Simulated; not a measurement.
Th2+, configuration [Rn] 5f1 6d1.

Method: Dirac Kohn-Sham, PBE, spin-unpolarised, spherical densities, finite nucleus; open shells fill j = l - 1/2 first; Fermi nuclear charge, rms radius 5.7848 fm; computed with a radial shooting solver on a logarithmic mesh with Libxc functionals.

Energy parts (eV):
| part | energy |
|---|---|
| total | -721685.92 |
| kinetic | 872689.51 |
| electron-nucleus | -1851300.48 |
| Hartree | 269421.36 |
| exchange-correlation | -12496.31 |

Orbitals (lengths in bohr, moments of r in powers of bohr; <r^-3> diverges for s and p1/2; r(90%) holds 90 % of the orbital's charge):
orbital  occ.  eigenvalue (eV)  r(90%)  <r^-3>      <r>
1s1/2       2        -109672.8  0.0261       -  0.01411
2s1/2       2        -20323.42  0.0924       -  0.05847
2p1/2       2        -19601.50  0.0801       -  0.04746
2p3/2       4        -16168.88  0.0933   32620  0.05741
3s1/2       2        -5098.552   0.225       -   0.1521
3p1/2       2        -4766.505   0.216       -   0.1430
3p3/2       4        -3980.349   0.241    8014   0.1610
3d3/2       4        -3443.498   0.216    1422   0.1390
3d5/2       6        -3282.130   0.223    1108   0.1443
4s1/2       2        -1287.497   0.475       -   0.3317
4p1/2       2        -1138.150   0.479       -   0.3303
4p3/2       4        -935.5692   0.529    2086   0.3663
4d3/2       4        -694.6416   0.540   345.1   0.3643
4d5/2       6        -657.1606   0.556   261.9   0.3752
4f5/2       6        -341.1558   0.572   63.47   0.3677
4f7/2       8        -331.6023   0.580   59.56   0.3732
5s1/2       2        -289.5850   0.987       -   0.6988
5p1/2       2        -232.6603    1.04       -   0.7294
5p3/2       4        -186.3634    1.15   474.5   0.8088
5d3/2       4        -102.8734    1.34   63.53   0.9169
5d5/2       6         -96.0959    1.38   47.56   0.9458
5f5/2       1         -13.7248    2.70   4.233    1.644
5f7/2       0         -13.1294    2.79   3.844    1.692
6s1/2       2         -55.4179    2.21       -    1.555
6p1/2       2         -39.3485    2.50       -    1.742
6p3/2       4         -31.8569    2.83   74.42    1.966
6d3/2       1         -13.9764    4.21   5.640    2.824
6d5/2       0         -13.3838    4.37   4.150    2.928

The highest occupied level is 5f5/2 at -13.725 eV. Summed over all electrons, <r^2> = 62.63 bohr^2, which gives a Langevin (diamagnetic) susceptibility term of -49.6 x 10^-6 cm^3/mol. The electron density at the nucleus is 5.216e+06 e/bohr^3. For comparison, the ionisation energy in NIST's Atomic Spectra Database is 18.32 eV (semi-empirical). In exact Kohn-Sham theory the highest level is minus the ionisation energy, but local and semilocal functionals leave it too shallow, through self-interaction and a potential that decays too fast; potentials with the right tail come closer.

Beside tabulated values, note that spin-unpolarised runs miss the spin-polarisation part of the exchange energy of open shells.

The calculation behind this took 0.2 s of wall time on one thread (processor not recorded).
